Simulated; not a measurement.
Program: an electronic-structure code. Geometries: PBE0-D4/def2-TZVP. ΔE: electronic, gas phase. CBS: MP2 limit from def2 TZ/QZ plus the TZ coupled-cluster correction, frozen cores. This one scheme is used for every species. Functionals use def2-TZVPP. B3LYP here is the variant with VWN-RPA as its local correlation; programs differ in this. Elements past krypton have def2 core potentials. For W outer-core shells are correlated without core-valence functions, which leaves a few kJ/mol of doubt a bond. One conformer a species, not always the lowest.

`[OH][W]([OH])([OH])(=[S])[Cl]` + CH₃OH → `C[O][W]([OH])([OH])([OH])=[S]` + HCl  (ligand exchange at a W–Cl bond)

Is it downhill or uphill in electronic energy at CCSD(T)/CBS, and by how much? (An estimate is asked.)

The calculation gave: Uphill: ΔE = +9.5 kJ/mol.

What do these levels give: r2SCAN-D4, B3LYP-D4, r2SCAN, BHLYP, CCSD/def2-SVP, SCS-MP2/def2-TZVPP? (An estimate is asked.)

The program gave: r2SCAN-D4 3.6, B3LYP-D4 5.0, r2SCAN 4.7, BHLYP 8.6, CCSD/def2-SVP -8.1, SCS-MP2/def2-TZVPP 10.1 kJ/mol.

Largest T1 diagnostic among the species: 0.022, so the coupled-cluster value is less sure than usual.

From PBE to PBE0 (25 % exact exchange), in def2-TZVPP and without D4, ΔE moves by +3.1 kJ/mol. At CCSD(T), def2-SVP lies −19.4 kJ/mol from the extrapolated value and def2-TZVPP −8.8 kJ/mol.

Wall times of runs on species here: PBE0-D4/def2-TZVP vibrational analysis (4 runs), 1.5 s to 3.4 min each. They ran on 2 to 4 threads of Intel Xeon Platinum 8488C (where recorded), plus one NVIDIA H100 GPU for one of the runs. Some shared hosts and GPUs; development build.
